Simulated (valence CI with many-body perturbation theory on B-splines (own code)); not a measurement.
**Ac¹⁶⁺: what the settings do**

Calculated by valence CI with perturbative core correlation (CI+MBPT): five valence electrons over a frozen Dirac-Fock core [Xe] 4f14, radial functions for each j: 6 s, 6 p, 5 d, 5 f, 1 g, with the one-electron correlation potential Σ1 (screened to all orders), the two-electron term Σ2, the three-electron term Σ3, Breit, model QED; selected single and double excitations, second order for the rest, scaled by the run's own slope (own B-spline code, finite nucleus).

No measured spectrum was set against this ion. As an estimate, terms of the open shell hold to 2 to 4 % of their energy, and close levels can change places. Only levels of the ground parity were solved; by the run's estimate the other parity begins above the list, which can be wrong where configurations are misplaced.

The reference run has the lowest level (5d3/2^4 5d5/2) J=5/2 and an ionisation energy of 356.471 eV. Its largest variational space holds 9995 state functions.

Levels are named by their leading jj configuration (3d3/2^4 stands for four electrons in 3d with j = 3/2), which in mixed levels can hold well under half, so a name can repeat and another be missing. Letters in brackets count levels of one name in rising energy.

Changed runs:
A. scale of Σ1 1 → 0
B. size limit of the variational space 10000 → 6000
C. correlating orbitals by l 3 3 3 3 1 → 2 1 2 3 1
D. Davidson tolerance 2e-05 → 0.03 (bad on purpose)

Excitation energies of the reference run in cm⁻¹, and shifts in cm⁻¹:

```
                      Level  Reference       A         B         C        D
(5d3/2^3 5d5/2^2) J=5/2 [a]      40897    -954      +0.3      -9.3     -3.2
(5d3/2^3 5d5/2^2) J=7/2 [a]      60342    -989      +0.6       -10     -7.9
(5d3/2^3 5d5/2^2) J=3/2 [a]      62275    -992      +1.5      -6.5     +3.6
   (5d3/2^3 5d5/2^2) J=11/2      64771   -1014      -0.1      -2.8     +8.5
    (5d3/2^3 5d5/2^2) J=9/2      70088   -1059      +0.2       -12     -6.0
(5d3/2^3 5d5/2^2) J=5/2 [b]      73254   -1134      -0.9       -15      -12
    (5d3/2^3 5d5/2^2) J=1/2      76568   -1148      +1.5      -8.8      +16
(5d3/2^3 5d5/2^2) J=7/2 [b]      82332   -1047      -1.2       -10      -11
(5d3/2^2 5d5/2^3) J=5/2 [a]     101759   -1914      +0.9      -7.2      -11
(5d3/2^3 5d5/2^2) J=3/2 [b]     102248   -1270      +0.5      -3.5     +0.8
(5d3/2^2 5d5/2^3) J=7/2 [a]     112237   -2069      +3.3       -16     -5.6
   (5d3/2^2 5d5/2^3) J=11/2     115454   -2086      -0.2      -7.8     +6.2
     Ionisation energy (eV)    356.471  -1.892  +0.00015  +0.00054  +0.0026
```

Time and hardware: 5 timed runs behind this took 79 s to 1.9 min of wall time each (median 1.7 min), on one thread of Intel Xeon Platinum 8559C (Emerald Rapids). The hosts were shared with other jobs.
